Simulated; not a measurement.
Isoelectronic series with 40 electrons, each ion in its NIST ground configuration. Calculated with a radial shooting solver on a logarithmic mesh with Libxc functionals: Dirac Kohn-Sham, PBEsol, spin-unpolarised, spherical densities, finite nucleus; open shells are shared between the two j in proportion to 2j + 1; Fermi nuclear charge, rms radius of each element as measured or else 0.836 A^(1/3) + 0.57 fm. Total energies (hartree) and orbital eigenvalues (eV):

Zr: configuration [Kr] 4d2 5s2; E (hartree) -3596.86566; 4d5/2 -3.5611; 4d3/2 -3.6901; 4p3/2 -31.8497
Rh5+: configuration [Kr] 4d4; E (hartree) -4776.34280; 4d5/2 -70.5138; 4d3/2 -71.1027; 4p3/2 -118.1709
Sn10+: configuration [Kr] 4d4; E (hartree) -6144.30076; 4d5/2 -194.4966; 4d3/2 -196.0133; 4p3/2 -262.7110
Cs15+: configuration [Kr] 4d4; E (hartree) -7704.9124; 4d5/2 -364.6997; 4d3/2 -367.7648; 4p3/2 -453.6977
Nd20+: configuration [Kr] 4d4; E (hartree) -9464.1139; 4d5/2 -579.3124; 4d3/2 -584.7615; 4p3/2 -689.8015
Tb25+: configuration [Kr] 4d4; E (hartree) -11429.1906; 4d5/2 -837.6257; 4d3/2 -846.5438; 4p3/2 -970.7126
Yb30+: configuration [Kr] 4d4; E (hartree) -13608.8930; 4d5/2 -1139.327; 4d3/2 -1153.083; 4p3/2 -1296.502
Re35+: configuration [Kr] 4d4; E (hartree) -16013.9522; 4d5/2 -1484.289; 4d3/2 -1504.577; 4p3/2 -1667.441
Hg40+: configuration [Kr] 4d4; E (hartree) -18657.0406; 4d5/2 -1872.492; 4d3/2 -1901.366; 4p3/2 -2083.931
At45+: configuration [Kr] 4d4; E (hartree) -21553.7192; 4d5/2 -2303.980; 4d3/2 -2343.899; 4p3/2 -2546.473
Th50+: configuration [Kr] 4d4; E (hartree) -24722.3362; 4d5/2 -2778.840; 4d3/2 -2832.716; 4p3/2 -3055.654
Am55+: configuration [Kr] 4d4; E (hartree) -28187.0289; 4d5/2 -3297.185; 4d3/2 -3368.425; 4p3/2 -3612.124

Time and hardware: 12 timed runs behind this needed 0.09 to 0.11 s of wall time each (median 0.1 s), on one thread (processor not recorded).
